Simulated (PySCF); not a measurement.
A ladder of Hamiltonians for Lv¹⁰⁴⁺ (livermorium, charge +104)

Occupied: 1s1/2, 2s1/2, 2p1/2, 2p3/2, 3s1/2. Hartree-Fock calculated with PySCF 2.14 in an even-tempered Gaussian basis (15 s from 24 bohr⁻², ratio 2.7; 14 p from 29 bohr⁻², ratio 2.7), Gaussian nucleus throughout. NR is non-relativistic, sf-X2C the spin-free one-electron X2C Hamiltonian, X2C adds the bare one-electron spin-orbit term, X2C-SNSO screens it by Boettger's factors, DC is four-component Dirac-Coulomb, and the Gaunt and Breit terms are added at first order (total energies over the DC spinors, levels after relaxing the spinors in that mean field). QED terms are absent. Levels marked empty are virtual spinors of this ion; the basis has s and p functions only, so 3d, which can lie below the n = 4 levels, is absent.

```tsv
Hamiltonian	E (hartree)	E − E(DC) (hartree)	CPU seconds
NR	-27196.5738	6819.6641	0.24
sf-X2C	-33596.3669	419.8710	0.18
X2C	-33988.0169	28.2210	0.18
X2C-SNSO	-33970.3411	45.8968	0.19
DC	-34016.2379	0.0000	8.1
DC+Gaunt	-33943.3568	72.8812	13
DC+Breit	-33949.0124	67.2256	36
```

| level (eV) | NR | sf-X2C | X2C | X2C-SNSO | DC | DC+Gaunt | DC+Breit |
| --- | --- | --- | --- | --- | --- | --- | --- |
| 1s1/2 | -174976.0 | -224512.8 | -224189.4 | -224204.1 | -224757.7 | -223587.7 | -223655.1 |
| 2s1/2 | -40852.9 | -56012.4 | -55927.7 | -55931.4 | -56046.8 | -55884.8 | -55900.6 |
| 2p1/2 | -40217.5 | -44316.8 | -55319.8 | -54996.9 | -55154.8 | -54883.6 | -54901.0 |
| 2p3/2 | -40217.5 | -44316.8 | -41411.6 | -41455.7 | -41507.0 | -41377.3 | -41396.7 |
| 3s1/2 | -17469.2 | -22255.5 | -22239.4 | -22240.1 | -22268.3 | -22223.9 | -22229.6 |
| 3p1/2 (empty) | -17088.5 | -18787.9 | -21787.9 | -21704.0 | -21746.2 | -21677.8 | -21684.5 |
| 3p3/2 (empty) | -17088.5 | -18787.9 | -17948.7 | -17961.6 | -17973.7 | -17939.4 | -17946.4 |
| 4s1/2 (empty) | -9557.6 | -11489.1 | -11482.8 | -11483.1 | -11493.7 | -11477.2 | -11479.7 |

| interval (eV) | X2C | X2C-SNSO | DC | DC+Gaunt | DC+Breit |
| --- | --- | --- | --- | --- | --- |
| 2p3/2 − 2p1/2 | 13910 | 13540 | 13650 | 13510 | 13500 |
| 3p3/2 − 3p1/2 | 3839 | 3742 | 3772 | 3738 | 3738 |

Weight of the small component: 1s1/2 0.226, 2s1/2 0.0572, 2p1/2 0.0579, 2p3/2 0.0430, 3s1/2 0.0223, 3p1/2 0.0223, 3p3/2 0.0182, 4s1/2 0.0113.

The whole ladder took 60 s of wall time on 1 thread of Neoverse-V2 (shared host), launched as `OMP_NUM_THREADS=1 python relrun3.py TASK.json OUT` (a driver that calls PySCF for each Hamiltonian).

Dirac-Coulomb iterations, started from the X2C spinors:

```
with_ssss True, with_gaunt False, with_breit False
light speed = 137.03599967994
init E= -33415.787154193
cycle= 1 E= -34016.2061506181  delta_E= -600  |g|= 17.5  |ddm|= 0.45
cycle= 2 E= -34016.2379256151  delta_E= -0.0318  |g|= 0.238  |ddm|= 0.0215
cycle= 3 E= -34016.2379426156  delta_E= -1.7e-05  |g|= 0.0041  |ddm|= 0.00073
cycle= 4 E= -34016.2379426221  delta_E= -6.48e-09  |g|= 3.58e-05  |ddm|= 1.17e-05
```
